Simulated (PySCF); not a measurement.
Spectra and structures to be paired. Computed with TDDFT CAM-B3LYP/def2-SVPD, vertical, gas phase, core orbitals frozen in the response (PySCF 2.14.0, density-fitted response routines). Geometries: PBE0-D3(BJ)/def2-SVP; one conformer of each isolated species. Triplets are in the Tamm–Dancoff approximation. Relativistic effects are left out although some hold elements past zinc.

A. `[CH3][GeH2][SH]`
B. `CC(=S)S(=O)(=O)O`
C. `C[O][GeH]1[CH2]C[CH2]1`
D. `C(C)#CC#CCC#N`
E. `C=CCC`

Lowest singlet levels (six at most, fewer where fewer were computed) with oscillator strengths:

1. 267 nm (f 0.000); 255 nm (f 0.000); 254 nm (f 0.000); 185 nm (f 0.000); 183 nm (f 0.013); 174 nm (f 0.000)
2. 212 nm (f 0.001); 208 nm (f 0.041); 174 nm (f 0.018); 167 nm (f 0.004); 161 nm (f 0.045); 161 nm (f 0.007); T1 5.45 eV
3. 547 nm (f 0.000); 229 nm (f 0.013); 220 nm (f 0.050); 215 nm (f 0.140); 202 nm (f 0.008); 189 nm (f 0.021)
4. 185 nm (f 0.013); 176 nm (f 0.035); 171 nm (f 0.042); 166 nm (f 0.033); 164 nm (f 0.064); 163 nm (f 0.013); T1 6.28 eV
5. 170 nm (f 0.105); 167 nm (f 0.382); 158 nm (f 0.001); 153 nm (f 0.001); 153 nm (f 0.013); 144 nm (f 0.026); T1 4.37 eV

Task: Match each spectrum to its molecule.

Result: 1 = D, 2 = A, 3 = B, 4 = C, 5 = E.
- A: S1 at 5.84 eV, HOMO→LUMO (61%), HOMO→LUMO+3 (9%), HOMO→LUMO+2 (9%); Löwdin shares by element: HOMO sulfur 76%, germanium 9%, hydrogen 6% or more, carbon 5%; LUMO germanium 36%, sulfur 24%, hydrogen 10% or more, carbon 9% (atoms not listed hold the other 22%); HOMO -8.49 and LUMO 0.80 eV.
- B: S1 at 2.27 eV, HOMO→LUMO (98%); S1 has the pattern of n→π* at C=S; HOMO -8.82 and LUMO -2.30 eV.
- C: S1 at 6.71 eV, HOMO→LUMO (43%), HOMO→LUMO+1 (24%), HOMO→LUMO+3 (11%); Löwdin shares by element: HOMO oxygen 32%, carbon 30% or more, germanium 14% (atoms not listed hold the other 24%); LUMO germanium 30%, carbon 17% or more, hydrogen 15% or more (atoms not listed hold the other 38%); HOMO -8.66 and LUMO 1.25 eV.
- D: S1 at 4.65 eV, HOMO→LUMO (75%), HOMO-1→LUMO+1 (19%); Löwdin shares by element: HOMO carbon 85% or more (atoms not listed hold the other 15%); LUMO carbon 71% or more (atoms not listed hold the other 29%); HOMO -8.53 and LUMO 0.24 eV; point group Cs, 5 of its 6 listed states under f = 0.0005.
- E: S1 at 7.29 eV, HOMO→LUMO (44%), HOMO→LUMO+1 (37%); Löwdin shares by element: HOMO carbon 82% or more (atoms not listed hold the other 18%); LUMO carbon 67% (atoms not listed hold the other 33%); HOMO -8.74 and LUMO 1.33 eV.

Run times: 5 timed runs behind this (TDDFT CAM-B3LYP/def2-SVPD; inputs of 9 to 16 atoms) took 22 s to 3.9 min of wall time each (median 39 s), on one thread of Arm Neoverse V1 (where recorded). Some hosts were shared with other jobs, which can slow a run.
